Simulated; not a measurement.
Ts, 117 electrons, occupied as [Rn] 5f14 6d9.5 7s2 7p5.5 (fractional occupations, a model configuration).

Method: non-relativistic Kohn-Sham, LDA (Slater exchange, VWN5 correlation), spin-polarised, spherical densities, point nucleus; open shells are filled with parallel spins first (spin-orbit coupling, left out, can overturn this in heavy ions); relativity is left out, which matters for an element this heavy; computed with a radial shooting solver on a logarithmic mesh with Libxc functionals.

Energy parts (eV):
part                       energy
total                 -1235179.67
kinetic                1234919.05
electron-nucleus      -2923334.49
Hartree                 470358.42
exchange-correlation    -17122.64

Orbitals (lengths in bohr, moments of r in powers of bohr; <r^-3> diverges for s and p1/2; r(max) is where P^2 peaks):
orbital,occ.,eigenvalue (eV),r(max),<1/r>,<r^-3>
1s up,1,-165414.9,0.008578,116.4,-
1s down,1,-165414.9,0.008578,116.4,-
2s up,1,-30153.72,0.04612,27.88,-
2s down,1,-30153.67,0.04612,27.88,-
2p up,3,-29404.53,0.03558,27.94,59500
2p down,3,-29404.49,0.03558,27.94,59500
3s up,1,-8267.825,0.1229,11.21,-
3s down,1,-8267.801,0.1229,11.21,-
3p up,3,-7880.410,0.1146,11.19,14160
3p down,3,-7880.387,0.1146,11.19,14160
3d up,5,-7153.517,0.08840,11.17,2641
3d down,5,-7153.487,0.08840,11.17,2641
4s up,1,-2411.414,0.2601,5.315,-
4s down,1,-2411.380,0.2601,5.315,-
4p up,3,-2217.720,0.2553,5.255,4088
4p down,3,-2217.686,0.2553,5.255,4088
4d up,5,-1852.252,0.2411,5.139,721.9
4d down,5,-1852.214,0.2411,5.139,721.9
4f up,7,-1335.697,0.1961,4.974,208.4
4f down,7,-1335.661,0.1961,4.975,208.4
5s up,1,-633.2958,0.5033,2.668,-
5s down,1,-633.2308,0.5033,2.668,-
5p up,3,-546.2357,0.5092,2.590,1201
5p down,3,-546.1684,0.5092,2.590,1201
5d up,5,-386.5542,0.5208,2.428,193.2
5d down,5,-386.4795,0.5208,2.428,193.2
5f up,7,-177.7906,0.5411,2.134,44.92
5f down,7,-177.6946,0.5411,2.134,44.94
6s up,1,-125.7926,0.9828,1.270,-
6s down,1,-125.4756,0.9826,1.271,-
6p up,3,-94.1624,1.031,1.187,274.3
6p down,3,-93.8302,1.030,1.187,274.6
6d up,5,-41.6902,1.164,0.9925,33.94
6d down,4.5,-41.3371,1.164,0.9927,33.96
7s up,1,-14.3359,2.150,0.5214,-
7s down,1,-14.0403,2.151,0.5203,-
7p up,3,-7.0841,2.459,0.4356,32.97
7p down,2.5,-6.8290,2.464,0.4333,32.55

The highest occupied level is 7p down at -6.829 eV. Spin moment in Bohr magnetons: 1. Virial ratio -V/T = 2.00021. The density falls to 0.001 e/bohr^3 at r = 4.97 bohr.

Timing: the run behind this took 0.36 s on one thread (processor not recorded).
